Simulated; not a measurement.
The uranium ion U3+, 89 electrons, occupied as [Rn] 5f3.

Method: Dirac Kohn-Sham, LDA (Slater exchange, Perdew-Wang correlation), spin-unpolarised, spherical densities, finite nucleus; open shells are shared between the two j in proportion to 2j + 1; Fermi nuclear charge, rms radius 5.8571 fm; computed with a radial shooting solver on a logarithmic mesh with Libxc functionals.

Energy parts (eV):
part                       energy
total                  -763264.31
kinetic                 932956.90
electron-nucleus      -1966494.64
Hartree                 282889.06
exchange-correlation    -12615.63

Orbitals (lengths in bohr, moments of r in powers of bohr; r(90%) holds 90 % of the orbital's charge):
| orbital | occ. | eigenvalue (eV) | r(90%) |
|---|---|---|---|
| 1s1/2 | 2 | -115583.5 | 0.0253 |
| 2s1/2 | 2 | -21608.92 | 0.0895 |
| 2p1/2 | 2 | -20866.64 | 0.0775 |
| 2p3/2 | 4 | -17043.92 | 0.0910 |
| 3s1/2 | 2 | -5471.460 | 0.218 |
| 3p1/2 | 2 | -5127.797 | 0.209 |
| 3p3/2 | 4 | -4247.225 | 0.235 |
| 3d3/2 | 4 | -3691.947 | 0.210 |
| 3d5/2 | 6 | -3513.066 | 0.217 |
| 4s1/2 | 2 | -1409.854 | 0.459 |
| 4p1/2 | 2 | -1254.018 | 0.462 |
| 4p3/2 | 4 | -1024.197 | 0.513 |
| 4d3/2 | 4 | -772.9551 | 0.521 |
| 4d5/2 | 6 | -730.6572 | 0.537 |
| 4f5/2 | 6 | -400.1748 | 0.546 |
| 4f7/2 | 8 | -389.1545 | 0.554 |
| 5s1/2 | 2 | -331.0602 | 0.943 |
| 5p1/2 | 2 | -270.2589 | 0.989 |
| 5p3/2 | 4 | -215.5618 | 1.10 |
| 5d3/2 | 4 | -126.0396 | 1.26 |
| 5d5/2 | 6 | -117.9376 | 1.31 |
| 5f5/2 | 1.28571 | -26.2733 | 2.24 |
| 5f7/2 | 1.71429 | -25.3939 | 2.30 |
| 6s1/2 | 2 | -70.3592 | 2.08 |
| 6p1/2 | 2 | -52.6005 | 2.34 |
| 6p3/2 | 4 | -43.3563 | 2.65 |

The highest occupied level is 5f7/2 at -25.394 eV. The electron density at the nucleus is 6.108e+06 e/bohr^3. Summed over all electrons, <r^2> = 52.07 bohr^2, which gives a Langevin (diamagnetic) susceptibility term of -41.2 x 10^-6 cm^3/mol. For comparison, the ionisation energy in NIST's Atomic Spectra Database is 37 eV (measured). In exact Kohn-Sham theory the highest level is minus the ionisation energy, but local and semilocal functionals leave it too shallow, through self-interaction and a potential that decays too fast; potentials with the right tail come closer.

Beside tabulated values, note that spin-unpolarised runs miss the spin-polarisation part of the exchange energy of open shells.

Timing: the run behind this took 0.2 s (wall time) on one thread (processor not recorded).
